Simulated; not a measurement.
Reactions of C2H7BOS (`CCOBS`).

Program: an electronic-structure code. Geometries: PBE0-D4/def2-TZVP. ΔE: electronic, gas phase. CBS: MP2 limit from def2 TZ/QZ plus the TZ coupled-cluster correction, frozen cores. This one scheme is used for every species. For Br outer-core shells are correlated without core-valence functions, which leaves a few kJ/mol of doubt a bond. Scalar relativity is left out up to krypton. Each species was taken in one conformer, which may not be the lowest.

Problem. Order these by ΔE at CCSD(T)/CBS, lowest first. (Estimate.)
A. `CCOBS` + `N[SiH](O)F` → `O[SiH](F)NBS` + `CCO`
B. `CCOBS` + `CC(C)O[SiH2]Cl` → `CC(C)OBS` + `CCO[SiH2]Cl`
C. `CCOBS` + `C=CCC` → `CBOCC` + `C=CCS`
D. `CCOBS` + `BCBCl` → `BCBS` + `CCOBCl`
E. `CCOBS` + `C[SiH3]` → `[SiH3]CBS` + `CCO`
F. `CCOBS` + `CCBr` → `CC(Br)BS` + `CCO`

Solution. D (-0.16 eV), B (-0.01 eV), A (+0.22 eV), C (+0.78 eV), E (+1.15 eV), F (+1.25 eV).

Largest T1 diagnostic: 0.014, for `BCBS`.

Wall times of runs on species here: PBE0-D4/def2-TZVP vibrational analysis (13 runs), 18 s to 5.5 min each. They ran on 2 to 4 threads of various AMD EPYC, Arm Neoverse and Intel Xeon processors (where recorded). Some shared hosts; development build.
